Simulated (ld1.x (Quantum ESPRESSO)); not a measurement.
**Building the TM semilocal potential for As (LDA (PZ), scalar-relativistic).**

```json
{
 "Element": "arsenic",
 "Generator": "ld1.x (Quantum ESPRESSO) 7.5",
 "Type": "norm-conserving Troullier–Martins (semilocal form)",
 "Functional": "LDA (PZ)",
 "Relativity": "scalar-relativistic",
 "Frozen core": "[Ar]",
 "Valence charge": "15",
 "Reference configuration": "3d10 4s1 4p4",
 "Partial waves": "4p (bound): rc 1.45 bohr; 3d (bound): rc 0.95 bohr; 4s (bound): rc 1.20 bohr",
 "Local potential": "the s channel",
 "Core correction": "none"
}
```

All-electron outer shells of the reference configuration (LDA (PZ), scalar-relativistic, ld1.x):

| shell | level (eV) | outermost node (bohr) | outermost maximum (bohr) |
| --- | --- | --- | --- |
| 3s | -191.17 | 0.25 | 0.52 |
| 3p | -135.08 | 0.22 | 0.52 |
| 3d | -42.52 | – | 0.47 |
| 4s | -15.59 | 0.73 | 1.59 |
| 4p | -5.98 | 0.78 | 1.95 |

Question: Tests: 3d10 4s2 4p3; 3d10 4s2 4p2; 3d10 4s2 4p1; 3d10 4s1 4p0; 3d9 4s2 4p4; 3d10 4s2 4p0; 3d10 4s2 4p2.5. Which has the largest error in its energy relative to the reference configuration, and how large is it?

Answer: 3d9 4s2 4p4, with -246 meV (all-electron minus pseudo) on +30.72 eV.

The run behind this took 2.5 s (wall time) on one thread (processor not recorded).
